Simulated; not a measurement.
Results of a calculation; reference values are marked as such.
Species: K11+. Configuration: [He] 2s2 2p4. Code: a radial shooting solver on a logarithmic mesh with Libxc functionals. Model: Dirac Kohn-Sham, B86b exchange with PBE correlation, spin-unpolarised, spherical densities, point nucleus; open shells fill j = l - 1/2 first.

Unscreened Slater integrals over Kohn-Sham orbitals (hartree). Large and small components are both included. Empty in this configuration: 3s1/2.

integral            value
F0(2p3/2,2p3/2)    2.8035
F2(2p3/2,2p3/2)    1.3258
F0(2p3/2,2p1/2)    2.8127
G2(2p3/2,2p1/2)    1.3254
F0(2p3/2,2s1/2)    2.5968
G1(2p3/2,2s1/2)    1.5061
F0(2p3/2,1s1/2)    3.8428
G1(2p3/2,1s1/2)   0.63245
F0(2p3/2,3s1/2)    1.2624
G1(2p3/2,3s1/2)   0.12856
F0(2p1/2,2p1/2)    2.8221
F0(2p1/2,2s1/2)    2.6037
G1(2p1/2,2s1/2)    1.5039
F0(2p1/2,1s1/2)    3.8727
G1(2p1/2,1s1/2)   0.63870
F0(2p1/2,3s1/2)    1.2636
G1(2p1/2,3s1/2)   0.12873
F0(2s1/2,2s1/2)    2.4625
F0(2s1/2,1s1/2)    3.4604
G0(2s1/2,1s1/2)   0.31839
F0(2s1/2,3s1/2)    1.2391
G0(2s1/2,3s1/2)   0.10204
F0(1s1/2,1s1/2)    11.634
F0(1s1/2,3s1/2)    1.4352
G0(1s1/2,3s1/2)  0.065991
F0(3s1/2,3s1/2)   0.96381

Time and hardware: the calculation behind this took 0.08 s (wall time) on one thread (processor not recorded).
